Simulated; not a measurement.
Results of a calculation; reference values are marked as such.
Problem. Coulomb parameter of the 6d shell of the bohrium ion Bh3+ in the model configuration [Rn] 5f14 6d3 7s1, as a second difference U = [E(n + 1) + E(n - 1) - 2 E(n)] / (1)^2 with all orbitals relaxed. "Bare": the charge of the atom changes with n. "Screened": the 7s shell takes up the change at fixed total charge, which measures U(6d,6d) + U(7s,7s) - 2 U(6d,7s). Code: a radial shooting solver on a logarithmic mesh with Libxc functionals. Model: scalar-relativistic Kohn-Sham, BLYP, spin-unpolarised, spherical densities, finite nucleus; Fermi nuclear charge, rms radius 5.97 fm (estimated from 0.836 A^(1/3) + 0.57 fm). Estimate both.

Solution. U(bare) = 11.133 eV, U(screened by 7s) = 0.500 eV, against the Slater integral F0(6d,6d) = 13.067 eV with frozen orbitals.

Cost: 5 timed runs behind this took 0.19 to 0.21 s of wall time each (median 0.2 s), on one thread (processor not recorded).
